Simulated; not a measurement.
Starting geometry of a relaxation: Cl3Li3, start arrangement: planar triangle, atoms in the order Li-Cl-Li-Cl-Li-Cl.

```xyz
6

Li    -2.2441    -1.2978     0.0000
Cl     0.0000    -1.2978     0.0000
Li     2.2441    -1.2978     0.0000
Cl     1.1220     0.6545     0.0000
Li     0.0000     2.5844     0.0000
Cl    -1.1220     0.6545     0.0000
```
Charge 0, spin multiplicity 1.

Task: Describe the outcome of relaxing it with PBE0-D3(BJ)/def2-TZVP, restricted as run.

Result: After 10 energy evaluations the energy has fallen by 213.7 kcal/mol and the atoms rearrange to a network that is planar, 6 bonds (3 Cl with 2 neighbours, 3 Li with 2 neighbours). Against the start: No longer counted as bonds: Cl2–Cl4 (2.25 → 4.09 Å), Cl2–Cl6 (2.25 → 4.09 Å), Cl4–Cl6 (2.24 → 4.09 Å). The end point (D3h): minimum.

Final geometry:
Bonds (Å): Li1–Cl2 2.172, Li1–Cl6 2.172, Cl2–Li3 2.172, Li3–Cl4 2.172, Cl4–Li5 2.172, Li5–Cl6 2.172; angles (°): Cl2–Li1–Cl6 140.5, Li1–Cl2–Li3 99.5, Cl2–Li3–Cl4 140.5, Li3–Cl4–Li5 99.5, Cl4–Li5–Cl6 140.5, Li1–Cl6–Li5 99.5.

Bonds are judged by distance (1.2 times the sum of covalent radii, 1.32 for bridging hydrogen, 1.5 where pieces are held stiffly; atoms across a flat four-ring of two O, N, S or halogen bridges, and doubly bridged s-block atoms, are not joined).
